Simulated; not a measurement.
Reactions of C3H9NOSi, SMILES `C=C[Si](C)(N)O`.

Calculated with an electronic-structure code (gas phase, PBE0-D4/def2-TZVP geometries, no zero-point term in ΔE). CCSD(T)/CBS adds triple-zeta CCSD(T) − MP2 to the extrapolated MP2 energy (def2 sets, frozen cores). This one scheme is used for every species. Double bonds are as drawn, so ΔE can hold a change between cis and trans. DFT in def2-TZVPP. def2 core potentials past Kr. For In outer-core shells are correlated without core-valence functions, which leaves a few kJ/mol of doubt a bond. Each species was taken in one conformer, which may not be the lowest. Close contacts that the SMILES don't draw, and that count in the energies: O···B 1.68 Å in `BCO`.

```tsv
reaction	PBE-D4 (kJ/mol)	HF/CBS(def2) (kJ/mol)
`C=C[Si](C)(N)O` + `C=C(N)O` → `C=COC(=C)N` + `C[SiH](N)O`	65	67
`C=C[Si](C)(N)O` + `CSC(C)F` → `C=C[Si](N)(O)F` + `CSC(C)C`	-170	-199
`C=C[Si](C)(N)O` + `F/C=C(\F)Cl` → `C[Si](N)(O)Cl` + `C=C/C(F)=C\F`	-181	-201
`C=C[Si](C)(N)O` + `C[NH][InH2]` → `C[Si](C)(N)O` + `C=C[NH][InH2]`	-58	-51
`C=C[Si](C)(N)O` + `CC(=O)O` → `C=COC(C)=O` + `C[SiH](N)O`	63	60
`C=C[Si](C)(N)O` + `FCC(F)Cl` → `C[Si](N)(O)F` + `C=CCC(F)Cl`	-208	-228
`C=C[Si](C)(N)O` + `FBCF` → `C=C[Si](C)(O)F` + `NCBF`	-111	-121
`C=C[Si](C)(N)O` + H–F → `C[Si](N)(O)F` + `C=C`	-151	-194
`C=C[Si](C)(N)O` + `BCO` → `B[Si](C)(N)O` + `C=CCO`	60	25
`C=C[Si](C)(N)O` + `CO[SiH](N)Cl` → `C[SiH](N)O` + `C=C[Si](N)(Cl)OC`	-5	-3
```

(1) Give the CCSD(T)/CBS values in the same order. (An estimate is asked.)

Largest T1 diagnostic: 0.016, for `C[NH][InH2]`.

## Answers

(1) Computed: 75, -194, -186, -50, 72, -226, -119, -160, 58, -5 kJ/mol.

Wall-clock times of runs on species here (2 to 15 atoms): PBE-D4/def2-TZVPP single point (28 runs), 0.2 to 18 s each on 2 to 4 threads, plus one NVIDIA H100 GPU for 4 of the runs; PBE0-D4/def2-TZVP vibrational analysis (22 runs), 1.2 s to 4.4 min each on 2 to 4 threads. They ran on various AMD EPYC, Arm Neoverse and Intel Xeon processors (where recorded). Some hosts and some GPUs were shared with other jobs. The program was a development build.
